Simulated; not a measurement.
Reactions of CH4Cl2SeSn (`C[Se][SnH]([Cl])[Cl]`).

Program: an electronic-structure code. Geometries: PBE0-D4/def2-TZVP. ΔE: electronic, gas phase. CCSD(T)/CBS is the MP2 limit (def2-TZVPP, def2-QZVPP) plus CCSD(T) − MP2 in def2-TZVPP, frozen cores. This one scheme is used for every species. DFT in def2-TZVPP. B3LYP here is the variant with VWN-RPA as its local correlation; programs differ in this. Triplets are unrestricted, without spin–orbit coupling. def2 core potentials past Kr. For As, Ge, In, Se, Sn outer-core shells are correlated without core-valence functions, which leaves a few kJ/mol of doubt a bond. Scalar relativity is left out up to krypton. Each species was taken in one conformer, which may not be the lowest.

| reaction | CCSD(T)/CBS(def2) (kJ/mol) |
| --- | --- |
| `C[Se][SnH]([Cl])[Cl]` + arsine → `C[Se][AsH2]` + `[Cl][SnH2][Cl]` | 59 |
| `C[Se][SnH]([Cl])[Cl]` + `[NH2][Al]([NH2])[OH]` → `C[O][Al]([NH2])[NH2]` + `[Cl][SnH]([Cl])[SeH]` | ? |
| `C[Se][SnH]([Cl])[Cl]` + `C[S][GeH]([F])[F]` → `[Cl][SnH]([Cl])[SeH]` + `C[S][Ge]([CH3])([F])[F]` | -51 |
| `C[Se][SnH]([Cl])[Cl]` → `[CH2]` (triplet) + `[Cl][SnH]([Cl])[SeH]` | 438 |
| `C[Se][SnH]([Cl])[Cl]` → `[Cl][Sn][Cl]` + `C[SeH]` | ? |
| `C[Se][SnH]([Cl])[Cl]` + `BF` → `C[Se]BF` + `[Cl][SnH2][Cl]` | 15 |
| `C[Se][SnH]([Cl])[Cl]` + H₂ → `[Cl][SnH]([Cl])[SeH]` + CH₄ | ? |
| `C[Se][SnH]([Cl])[Cl]` + `[SiH3][SeH]` → `C[Se][Se][SiH3]` + `[Cl][SnH2][Cl]` | 73 |
| `C[Se][SnH]([Cl])[Cl]` + HCl → `[Cl][SnH]([Cl])[Cl]` + `C[SeH]` | 6 |
| `C[Se][SnH]([Cl])[Cl]` + `[Cl][InH][GeH3]` → `C[Se][InH][Cl]` + `[Cl][SnH]([Cl])[GeH3]` | -24 |

Q: Fill in the missing values. (Best estimate.)

A: The calculation gave: `C[Se][SnH]([Cl])[Cl]` + `[NH2][Al]([NH2])[OH]` → `C[O][Al]([NH2])[NH2]` + `[Cl][SnH]([Cl])[SeH]`: +66.0 kJ/mol; `C[Se][SnH]([Cl])[Cl]` → `[Cl][Sn][Cl]` + `C[SeH]`: +51.1 kJ/mol; `C[Se][SnH]([Cl])[Cl]` + H₂ → `[Cl][SnH]([Cl])[SeH]` + CH₄: -65.2 kJ/mol.

Largest T1 diagnostic: 0.014, for `[Cl][Sn][Cl]`.

Wall-clock times of runs on species here (2 to 12 atoms): PBE0-D4/def2-TZVPP single point (23 runs), 0.05 to 9.5 s each on 2 to 4 threads, plus one NVIDIA H100 GPU for one of the runs; PBE0-D4/def2-TZVP vibrational analysis (23 runs), 0.15 s to 3 min each on 2 to 4 threads, plus one NVIDIA H100 GPU for 2 of the runs. They ran on various AMD EPYC, Arm Neoverse and Intel Xeon processors (where recorded). Some hosts and some GPUs were shared, and the program was a development build.
